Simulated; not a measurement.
Initial-state core-level shifts of neutral astatine when its valence configuration changes from [Hg] 6p5. Method: Dirac Kohn-Sham, BLYP, spin-unpolarised, spherical densities, point nucleus; open shells are shared between the two j in proportion to 2j + 1; computed with a radial shooting solver on a logarithmic mesh with Libxc functionals. Shifts are changes of the shell-averaged eigenvalues in eV (positive: less bound).

[
 {"valence": "[Xe] 4f14 5d10 6s1 6p6", "3p": "-1.662", "4s": "-1.664", "4p": "-1.662", "4d": "-1.659"},
 {"valence": "[Xe] 4f14 5d9 6s2 6p6", "3p": "-6.735", "4s": "-6.565", "4p": "-6.547", "4d": "-6.537"},
 {"valence": "[Xe] 4f13 5d10 6s2 6p6", "3p": "-26.721", "4s": "-22.871", "4p": "-22.035", "4d": "-21.363"}
]

Time and hardware: 4 timed runs behind this took 0.24 to 0.25 s of wall time each, on one thread (processor not recorded).
